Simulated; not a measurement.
Ti(OH)(NMe2)3 (C₆H₁₉N₃OTi). Charge 0, multiplicity 3. Geometry PBE-D4/def2-SVP, that of the neutral singlet; atoms count from 1.

```xyz
30

Ti   -0.200   -0.513    0.490
O    -0.764   -1.793    1.675
H    -1.649   -2.034    1.994
N     0.532   -1.282   -1.102
C     1.209   -2.559   -1.015
C     0.475   -0.735   -2.436
H     0.739   -3.330   -1.677
H     1.173   -2.952    0.022
H     2.284   -2.489   -1.316
H    -0.085    0.221   -2.439
H     1.495   -0.533   -2.853
H    -0.026   -1.430   -3.157
N     1.117    0.626    1.264
C     1.032    0.923    2.679
C     2.273    1.194    0.611
H     1.949    0.600    3.232
H     0.169    0.396    3.135
H     0.906    2.018    2.873
H     2.299    0.899   -0.456
H     2.274    2.311    0.659
H     3.230    0.856    1.082
N    -1.591    0.658   -0.076
C    -2.737   -0.014   -0.652
C    -1.705    2.095   -0.029
H    -3.679    0.184   -0.082
H    -2.581   -1.116   -0.661
H    -2.924    0.297   -1.710
H    -0.797    2.534    0.429
H    -1.825    2.540   -1.049
H    -2.591    2.431    0.567
```

Single mean-field runs in def2-TZVP are fitted with def2-universal-jkfit. At PBE0-D4/def2-TZVP a singlet of charge 0 lies 3.23 eV below the triplet at the same geometry.

(1) Estimate the Mulliken populations of the heavy atoms from the PBE0/def2-TZVP orbitals of the program.

(2) Where does the spin sit?

(3) And the Mayer bond orders between heavy atoms (over 0.3)?

Results:

(1) 
```csv
atom,charge (e),spin (α − β),d electrons
Ti1,0.99,0.91,2.51
O2,-0.77,0.00,–
N4,-0.38,0.32,–
C5,-0.29,-0.02,–
C6,-0.30,-0.02,–
N13,-0.35,0.48,–
C14,-0.29,-0.04,–
C15,-0.30,-0.03,–
N22,-0.38,0.15,–
C23,-0.27,-0.01,–
C24,-0.29,0.00,–
```
Mulliken values depend strongly on the basis.

(2) Summed by element: Ti 0.91, O 0.00, H 0.26, N 0.95, C -0.12, of 2 unpaired in all. Largest on single atoms: Ti1 0.91, N13 0.48, N4 0.32.

(3) Ti1–O2 0.91 (1.83 Å); Ti1–N4 0.80 (1.91 Å); Ti1–N13 0.62 (1.91 Å); Ti1–N22 0.88 (1.90 Å); N4–C5 0.97 (1.45 Å); N4–C6 0.98 (1.44 Å); N13–C14 0.97 (1.45 Å); N13–C15 0.99 (1.44 Å); N22–C23 0.97 (1.45 Å); N22–C24 0.99 (1.44 Å).
